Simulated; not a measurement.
CH7BF2Si, closed shell: at a first-order saddle point.

The input file, in.yaml:

```yaml
crystal:
  periodic: [false, false, false]
  atoms:
    - {symbol: B, position_ang: [-0.664849, 0.182203, -0.380813]}
    - {symbol: Si, position_ang: [1.304352, -0.591914, -1.039360]}
    - {symbol: F, position_ang: [-1.558390, -0.793641, -0.698294]}
    - {symbol: F, position_ang: [-0.796212, 1.394045, -0.985277]}
    - {symbol: H, position_ang: [0.233145, -0.016137, 0.495777]}
    - {symbol: C, position_ang: [-0.793289, 0.458176, 1.375177]}
    - {symbol: H, position_ang: [1.652789, -1.940453, -0.518665]}
    - {symbol: H, position_ang: [0.984967, -0.670074, -2.487058]}
    - {symbol: H, position_ang: [2.447820, 0.332158, -0.816764]}
    - {symbol: H, position_ang: [-0.204247, 1.275045, 1.789560]}
    - {symbol: H, position_ang: [-1.827212, 0.790546, 1.246362]}
    - {symbol: H, position_ang: [-0.778974, -0.419954, 2.019554]}
basis:
  gaussian: {orbitals: def2-TZVPP}
hamiltonian: {xc: {name: BLYP}, dispersion: d4}
```

Command:

```bash
dft run in.yaml --threads 8 --pin off --events-out ev --progress --plain --max-ram 19148MiB
```

Output of the program:

```
Functional definition: BLYP
  name "BLYP"
  cite "Becke, Phys. Rev. A 38, 3098 (1988) doi:10.1103/PhysRevA.38.3098"
  cite "Lee, Yang & Parr, Phys. Rev. B 37, 785 (1988) doi:10.1103/PhysRevB.37.785"
  parameter beta = 0.0042
  parameter a = 0.04918
  parameter b = 0.132
  parameter c = 0.2533
  parameter d = 0.349
  exchange = b88_x(beta = beta)
  correlation = lyp_c(a = a, b = b, c = c, d = d)
1362 factors; their error is unknown
mean field evaluation 1: about -15130.5339 eV, gradient 7.3e1 eV
mean field evaluation 2: about -15108.3664 eV, gradient 1.2e2 eV
mean field evaluation 4: about -15141.2730 eV, gradient 8.5e0 eV
mean field evaluation 8: about -15141.3854 eV, gradient 4.6e-1 eV
mean field evaluation 16: about -15141.3857 eV, gradient 8.4e-5 eV
mean field -15141.38566749 eV, -556.4356600803 hartree, gradient 8.4e-5 eV, S^2 0.000000; 0 other end points of the search recorded, 0 dependent functions left out
reference -15141.38606051 eV, -556.4356745237 hartree; 25, 25 occupied and 239, 239 virtual orbitals, 1362 factors
Total energy: -15141.85901442 eV, -556.4530552594 hartree
```

Hardware: 8 CPU threads of an Intel Xeon 6975P-C, shared host. Wall time about 0.8 s.
